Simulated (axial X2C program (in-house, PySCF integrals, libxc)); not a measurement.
# Spin–orbit effects down a group: molecules with Na, PBE0

Calculated with an in-house all-electron X2C program for linear molecules (integrals from PySCF), spin-free (one-electron X2C) or two-component (2c: spin–orbit coupling with atomic mean-field Coulomb and Gaunt terms, which also bring small scalar terms), in Dyall basis sets with cores contracted in-house; open shells are unrestricted.

Basis sets: Ba dyall-cv3z, Be dyall-cv3z, Ca dyall-cv3z, Na dyall-cv3z, Ra dyall-cv3z.

```
molecule   spin-free state  Re (Å)  ωe (cm⁻¹)  De (eV)  2c state  Re 2c (Å)  ωe 2c (cm⁻¹)  De 2c (eV)
    NaBe  M_S = 1/2, Λ = 0   2.890      223.0     0.36   Ω = 1/2      2.890         223.0        0.36
    NaCa  M_S = 1/2, Λ = 0   3.673      110.8     0.29   Ω = 1/2      3.673         110.8        0.29
    NaBa                 ?       ?          ?        ?         ?          ?             ?           ?
    NaRa  M_S = 1/2, Λ = 0   4.144       77.8     0.24   Ω = 1/2      4.121          79.4        0.24
```

Q: Estimate the 2c Re and ωe of NaBa as the mean of its neighbours in the table.

A: Re ≈ 3.897 Å, ωe ≈ 95.1 cm⁻¹. The PBE0 runs give the row below, so the estimate misses by -0.023 Å and -3.6 cm⁻¹.

```json
{"molecule": "NaBa", "spin-free state": "M_S = 1/2, Λ = 0", "Re (Å)": "3.923", "ωe (cm⁻¹)": "98.5", "De (eV)": "0.37", "2c state": "Ω = 1/2", "Re 2c (Å)": "3.920", "ωe 2c (cm⁻¹)": "98.7", "De 2c (eV)": "0.37"}
```

Each entry is the lowest single determinant of a limited PBE0 search at one distance. De goes to single-determinant-based atoms at the same level (for ions the charge split of lowest energy) and is withheld (n/a) where an atom does not fit its ground term or J level. Main or longest-lived isotopes.

Cost: 8 timed runs behind this (inputs of 2 atoms) took 1.5 to 13 s of wall time each (median 5.3 s), on one thread of various Arm Neoverse and Intel Xeon processors (where recorded). Some hosts were shared, so the times are rough.
